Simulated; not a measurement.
Input (B3LYP/def2-TZVPD):

Input:
```yaml
crystal:
  periodic: [false, false, false]
  atoms:
    - {symbol: Re, position_ang: [-0.00000000, -0.00000000, -0.12550228]}
    - {symbol: C, position_ang: [0.00000000, 0.00000000, 1.56877855]}
basis:
  gaussian:
    orbitals: def2-TZVPD
hamiltonian:
  xc: {name: B3LYP}
total_charge: 1
magnetization: {spin_polarized: true, initial_magnetization: 2}
```

End of the output:

```
integrals: 0.02 GiB planned
586 factors; their error is unknown
mean field: 0.23 GiB planned
mean field evaluation 1: about -3139.0380 eV, gradient 6.3e1 eV
mean field evaluation 2: about -3031.9414 eV, gradient 1.3e2 eV
mean field evaluation 4: about -3153.3847 eV, gradient 1.9e1 eV
mean field evaluation 8: about -3155.0867 eV, gradient 8.2e-1 eV
mean field evaluation 16: about -3155.1183 eV, gradient 3.2e-4 eV
mean field evaluation 32: about -2938.7737 eV, gradient 5.9e2 eV
mean field evaluation 64: about -3155.0979 eV, gradient 2.8e-1 eV
mean field evaluation 96: about -3152.2659 eV, gradient 8.7e0 eV
mean field -3155.11830741 eV, -115.9484591812 hartree, gradient 1.4e-5 eV, S^2 2.544351; 6 other end points of the search recorded, 0 dependent functions left out
reference -3155.11849201 eV, -115.9484659653 hartree; 11, 9 occupied and 69, 71 virtual orbitals, 586 factors
Total energy: -3155.11849201 eV, -115.9484659653 hartree
```

This state (charge 1, triplet) is run at the relaxed geometry of the species with charge 0 and multiplicity 4.

The determinant is spin-contaminated: <S^2> is 2.54 against 2.00 for a pure state.
